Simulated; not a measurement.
Reactions of FGeH₅OSi, SMILES `[OH][GeH]([F])[SiH3]`.

Calculated with an electronic-structure code (gas phase, PBE0-D4/def2-TZVP geometries, no zero-point term in ΔE). CCSD(T)/CBS is the MP2 limit (def2-TZVPP, def2-QZVPP) plus CCSD(T) − MP2 in def2-TZVPP, frozen cores. This one scheme is used for every species, atoms too. DFT in def2-TZVPP. No spin–orbit coupling; open shells (•) take unrestricted orbitals. Spin–orbit coupling would lower the free atoms: a little for F, O, Si; clearly for Ge. For Ge outer-core shells are correlated without core-valence functions, so the limit isn't a true one: a few kJ/mol of doubt a bond, and 10 to 20 or more in all where bonds break to atoms. Scalar relativity is left out up to krypton. One conformer a species, not always the lowest. Close contacts that the SMILES don't draw, and that count in the energies: Cl···Al 2.70 Å in `[NH2][AlH][CH2]Cl`.

| reaction | PBE0-D4 (kcal/mol) | r2SCAN-D4 (kcal/mol) | CCSD(T)/CBS(def2) (kcal/mol) |
| --- | --- | --- | --- |
| `[OH][GeH]([F])[SiH3]` + `[AlH2][Cl]` → `[SiH3][AlH][Cl]` + `[OH][GeH2][F]` | 0.6 | 1.2 | 1.6 |
| `[OH][GeH]([F])[SiH3]` + `CF` → `F[CH2][GeH]([F])[SiH3]` + H₂O | 15.0 | 16.5 | 15.5 |
| `[OH][GeH]([F])[SiH3]` + `[NH2][AlH][CH2]Cl` → `[NH2][AlH][CH]([SiH3])Cl` + `[OH][GeH2][F]` | 4.2 | 3.9 | 2.6 |
| `[OH][GeH]([F])[SiH3]` → F• + Ge• + 5 H• + O• + Si• | 664.8 | 677.3 | 681.6 |
| `[OH][GeH]([F])[SiH3]` + NH₃ → `[NH2][GeH]([OH])[F]` + SiH₄ | -1.3 | -2.7 | -3.6 |

Largest T1 diagnostic: 0.013, for `[OH][GeH]([F])[SiH3]`.

Wall times of runs on species here (3 to 12 atoms): PBE0-D4/def2-TZVPP single point (12 runs), 0.2 to 6 s each; PBE0-D4/def2-TZVP vibrational analysis (10 runs), 0.8 s to 2.6 min each. They ran on 2 to 4 threads of various AMD EPYC and Arm Neoverse processors (where recorded). Some hosts were shared, and the program was a development build.
